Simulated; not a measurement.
Neutral californium, configuration [Rn] 5f10 7s2 (the NIST ground configuration). Method: Dirac Kohn-Sham, OLYP, spin-unpolarised, spherical densities, point nucleus; open shells fill j = l - 1/2 first; computed with a radial shooting solver on a logarithmic mesh with Libxc functionals.

Unscreened Slater integrals over Kohn-Sham orbitals (hartree). Large and small components are both included.

integral            value
F0(5f7/2,5f7/2)   0.75346
F2(5f7/2,5f7/2)   0.36486
F4(5f7/2,5f7/2)   0.23571
F6(5f7/2,5f7/2)   0.17223
F0(5f7/2,7s1/2)   0.28958
G3(5f7/2,7s1/2)  0.015805
F0(5f7/2,5f5/2)   0.76812
F2(5f7/2,5f5/2)   0.37295
F4(5f7/2,5f5/2)   0.24125
G2(5f7/2,5f5/2)   0.37236
G4(5f7/2,5f5/2)   0.24095
G6(5f7/2,5f5/2)   0.17619
F0(5f7/2,6p3/2)   0.58821
F2(5f7/2,6p3/2)   0.25189
G2(5f7/2,6p3/2)   0.16534
G4(5f7/2,6p3/2)   0.12069
F0(7s1/2,7s1/2)   0.22557
F0(7s1/2,5f5/2)   0.29051
G3(7s1/2,5f5/2)  0.014206
F0(7s1/2,6p3/2)   0.28164
G1(7s1/2,6p3/2)  0.031710
F0(5f5/2,5f5/2)   0.78347
F2(5f5/2,5f5/2)   0.38182
F4(5f5/2,5f5/2)   0.24740
F0(5f5/2,6p3/2)   0.59495
F2(5f5/2,6p3/2)   0.25021
G2(5f5/2,6p3/2)   0.15814
G4(5f5/2,6p3/2)   0.11642
F0(6p3/2,6p3/2)   0.51930
F2(6p3/2,6p3/2)   0.28209

Run time: the run behind this took 0.22 s of wall time on one thread (processor not recorded).
